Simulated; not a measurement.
All-electron atom: the holmium ion Ho21+ in [Kr] 4d10. All-electron calculation, Dirac Kohn-Sham, revPBE, spin-unpolarised, spherical densities, finite nucleus; Fermi nuclear charge, rms radius 5.2022 fm. Program: a radial shooting solver on a logarithmic mesh with Libxc functionals.

Normalised radial functions P(r) = r R(r) (large component), r in bohr:

| r | 3d3/2 | 4d3/2 |
|---|---|---|
| 0.002272 | 0.0003 | 0.0002 |
| 0.003283 | 0.0008 | 0.0005 |
| 0.004781 | 0.0022 | 0.0012 |
| 0.006908 | 0.0055 | 0.0030 |
| 0.009981 | 0.0140 | 0.0076 |
| 0.01454 | 0.0361 | 0.0197 |
| 0.021 | 0.0890 | 0.0484 |
| 0.03035 | 0.2095 | 0.1135 |
| 0.0442 | 0.4663 | 0.2504 |
| 0.06386 | 0.9162 | 0.4817 |
| 0.09226 | 1.5480 | 0.7738 |
| 0.1344 | 2.1359 | 0.9270 |
| 0.1942 | 2.2025 | 0.5728 |
| 0.2805 | 1.5503 | -0.4079 |
| 0.4086 | 0.6354 | -1.3989 |
| 0.5903 | 0.1302 | -1.4229 |
| 0.8529 | 0.0100 | -0.6763 |
| 1.242 | 0.0002 | -0.1264 |
| 1.795 | 0.0000 | -0.0070 |

3d3/2: eigenvalue -1954.9 eV, 0 radial nodes, <r> = 0.205 bohr, 90 % of the charge inside 0.319 bohr. 4d3/2: eigenvalue -705.13 eV, 1 radial node at r = 0.245 bohr, <r> = 0.531 bohr, 90 % of the charge inside 0.780 bohr.

Cost: the run behind this needed 0.17 s (wall time) on one thread (processor not recorded).
